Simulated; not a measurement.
Geometry (Å), basis def2-TZVPD:
```xyz
2

In     0.00000     0.00000    -0.60420
Cl     0.00000     0.00000     1.74152
```

Output of a run of the program:

```
WARN dft: RAYON_NUM_THREADS=1 ignored (pool sized by the plan → 1); use --threads N
Functional definition: HSE06
integrals: 0.04 GiB planned
821 factors; their error is unknown
integrals: 0.07 GiB planned
57 factors; integrals over basis functions are off by at most 3.3e-4 eV
mean field: 0.43 GiB planned
mean field evaluation 1: about -17676.8993 eV, gradient 3.8e1 eV
mean field evaluation 2: about -17571.3569 eV, gradient 1.1e2 eV
mean field evaluation 4: about -17684.9658 eV, gradient 7.4e0 eV
mean field evaluation 8: about -17685.2954 eV, gradient 3.6e-2 eV
mean field evaluation 16: about -17685.3693 eV, gradient 7.2e-6 eV
mean field -17685.36930466 eV, -649.9253343724 hartree, gradient 7.1e-6 eV, S^2 0.757555; 1 other end points of the search recorded, 0 dependent functions left out
the calculation of the forces begins
reference -17685.36934173 eV, -649.9253357348 hartree; 19, 18 occupied and 83, 84 virtual orbitals, 821 factors
Total energy: -17685.36934173 eV, -649.9253357348 hartree
Atom 0 at    -0.000000    -0.000000    -0.604202 Å, force     0.000000    -0.000000     0.451133 eV/Å
Atom 1 at     0.000000     0.000000     1.741523 Å, force    -0.000000     0.000000    -0.451133 eV/Å
Dipole moment:    -0.000000    -0.000000    -0.666992 e Å
```

Problem. Write an input that produces this run.

Solution. Several could match; the one computed here: 
Input:
```yaml
crystal:
  periodic: [false, false, false]
  atoms:
    - {symbol: In, position_ang: [-0.00000000, -0.00000000, -0.60420182]}
    - {symbol: Cl, position_ang: [0.00000000, 0.00000000, 1.74152289]}
basis:
  gaussian:
    orbitals: def2-TZVPD
hamiltonian:
  xc: {name: HSE06}
total_charge: 1
magnetization: {spin_polarized: true, initial_magnetization: 1}
output: {forces: true}
```
